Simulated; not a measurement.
Reactions of `BC(C)(Cl)C=O`.

Gas-phase electronic energies from the program, PBE0-D4/def2-TZVP geometries. CCSD(T)/CBS adds triple-zeta CCSD(T) − MP2 to the extrapolated MP2 energy (def2 sets, frozen cores). This one scheme is used for every species. DFT in def2-TZVPP. B3LYP here is the variant with VWN-RPA as its local correlation; programs differ in this. Each species was taken in one conformer, which may not be the lowest. Close contacts that the SMILES don't draw, and that count in the energies: Cl···B 2.09 Å in `BC(C)(Cl)C=O`; Cl···B 2.08 Å in `BC(C)(F)Cl`; Cl···B 2.13 Å in `BC(C)Cl`.

```json
{"reaction": "`BC(C)(Cl)C=O` → `C=CB(Cl)CO`", "B3LYP-D4 (kcal/mol)": "-29.3", "PBE-D4 (kcal/mol)": "-25.2", "ωB97M-V (kcal/mol)": "-28.6", "CCSD(T)/CBS(def2) (kcal/mol)": "-29.6"}
{"reaction": "`BC(C)(Cl)C=O` + H–F → `BC(C)(F)Cl` + `C=O`", "B3LYP-D4 (kcal/mol)": "14.3", "PBE-D4 (kcal/mol)": "15.2", "ωB97M-V (kcal/mol)": "15.2", "CCSD(T)/CBS(def2) (kcal/mol)": "18.7"}
{"reaction": "`BC(C)(Cl)C=O` + `CC(C)F` → `CC(C)(F)C=O` + `BC(C)Cl`", "B3LYP-D4 (kcal/mol)": "1.8", "PBE-D4 (kcal/mol)": "2.9", "ωB97M-V (kcal/mol)": "1.1", "CCSD(T)/CBS(def2) (kcal/mol)": "1.3"}
{"reaction": "`BC(C)(Cl)C=O` + H₂ → `BC(C)C=O` + HCl", "B3LYP-D4 (kcal/mol)": "-12.2", "PBE-D4 (kcal/mol)": "-11.8", "ωB97M-V (kcal/mol)": "-13.6", "CCSD(T)/CBS(def2) (kcal/mol)": "-13.0"}
{"reaction": "`BC(C)(Cl)C=O` + `C1[SiH2][SiH2]1` → `BC1[SiH2][SiH2]1` + `CC(Cl)C=O`", "B3LYP-D4 (kcal/mol)": "-8.1", "PBE-D4 (kcal/mol)": "-6.1", "ωB97M-V (kcal/mol)": "-8.2", "CCSD(T)/CBS(def2) (kcal/mol)": "-8.9"}
```

Largest T1 diagnostic: 0.015, for `C=O`.

Wall-clock times of runs on species here (2 to 13 atoms): PBE-D4/def2-TZVPP single point (14 runs), 0.1 to 5.5 s each; B3LYP-D4/def2-TZVPP single point (14 runs), 0.1 to 9.5 s each; PBE0-D4/def2-TZVP relaxation (14 runs), 0.15 to 91 s each; PBE0-D4/def2-TZVP vibrational analysis (13 runs), 0.15 s to 4.3 min each. They ran on 2 to 4 threads of various AMD EPYC and Arm Neoverse processors (where recorded). Some hosts were shared, and the program was a development build.
